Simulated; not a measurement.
C4H11Ga⁺, that is GaEt2H with one electron fewer. Charge 1, multiplicity 2. Geometry PBE-D4/def2-SVP, that of the neutral singlet; atoms count from 1.

| atom | x (Å) | y (Å) | z (Å) |
| --- | --- | --- | --- |
| Ga1 | -0.283 | 0.099 | -0.298 |
| C2 | -0.711 | 0.480 | 1.612 |
| C3 | -1.828 | 1.500 | 1.863 |
| H4 | 0.231 | 0.773 | 2.128 |
| H5 | -0.976 | -0.509 | 2.056 |
| H6 | -2.058 | 1.619 | 2.945 |
| H7 | -1.562 | 2.506 | 1.478 |
| H8 | -2.773 | 1.208 | 1.359 |
| C9 | 1.433 | -0.766 | -0.828 |
| C10 | 1.485 | -1.355 | -2.243 |
| H11 | 1.687 | -1.532 | -0.060 |
| H12 | 2.212 | 0.022 | -0.703 |
| H13 | 2.486 | -1.769 | -2.494 |
| H14 | 0.753 | -2.179 | -2.374 |
| H15 | 1.243 | -0.594 | -3.015 |
| H16 | -1.339 | 0.496 | -1.427 |

Q: Estimate the Mulliken populations from the PBE0/def2-TZVP orbitals of the program.

A: 
| atom | charge (e) | spin (α − β) |
| --- | --- | --- |
| Ga1 | 0.42 | 0.16 |
| C2 | -0.29 | 0.33 |
| C3 | -0.37 | 0.02 |
| H4 | 0.20 | 0.00 |
| H5 | 0.20 | 0.01 |
| H6 | 0.21 | 0.06 |
| H7 | 0.17 | 0.00 |
| H8 | 0.17 | 0.00 |
| C9 | -0.29 | 0.33 |
| C10 | -0.37 | 0.02 |
| H11 | 0.20 | 0.00 |
| H12 | 0.20 | 0.01 |
| H13 | 0.21 | 0.06 |
| H14 | 0.17 | 0.00 |
| H15 | 0.17 | 0.00 |
| H16 | 0.02 | -0.03 |
Mulliken values depend strongly on the basis.

Q: Where does the spin sit?

A: Summed by element: Ga 0.16, C 0.71, H 0.13, of 1 unpaired in all. Largest on single atoms: C2 0.33, C9 0.33, Ga1 0.16.

Q: And the Mayer bond orders between heavy atoms (over 0.3)?

A: Ga1–C2 0.76 (1.99 Å); Ga1–C9 0.76 (1.99 Å); C2–C3 1.05 (1.53 Å); C9–C10 1.05 (1.53 Å).
